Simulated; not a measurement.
Q: The mean radii <r> (bohr) of the occupied orbitals of an atom or ion are listed with their occupations. All-electron calculation, Dirac Kohn-Sham, PBEsol, spin-unpolarised, spherical densities, finite nucleus; Fermi nuclear charge, rms radius of each element as measured or else 0.836 A^(1/3) + 0.57 fm. Program: a radial shooting solver on a logarithmic mesh with Libxc functionals.

orbital      occ.      <r>
1s1/2           2  0.01411
2s1/2           2  0.05849
2p1/2           2  0.04747
2p3/2           4  0.05742
3s1/2           2   0.1522
3p1/2           2   0.1431
3p3/2           4   0.1610
3d3/2           4   0.1390
3d5/2           6   0.1444
4s1/2           2   0.3317
4p1/2           2   0.3304
4p3/2           4   0.3665
4d3/2           4   0.3644
4d5/2           6   0.3753
4f5/2           6   0.3677
4f7/2           8   0.3732
5s1/2           2   0.6986
5p1/2           2   0.7291
5p3/2           4   0.8089
5d3/2           4   0.9168
5d5/2           6   0.9458
6s1/2           2    1.546
6p1/2           2    1.722
6p3/2           4    1.930
5f5/2    0.428571    1.563
5f7/2    0.571429    1.600

Name the element and its charge. Open shells, if any, are shared by 2j + 1.

A: Z = 90, thorium, charge +3: Th3+ in [Rn] 5f1. The 1s radius gives Z: for a bare nucleus <r> = (2 gamma + 1)/(2Z) with gamma = sqrt(1 - (Z/c)^2), 0.01393 bohr for Z = 90, and screening makes it slightly larger (0.01411 here). The occupations add up to 87, and the charge is Z minus that.

Run time: the calculation behind this took 0.15 s of wall time on one thread (processor not recorded).
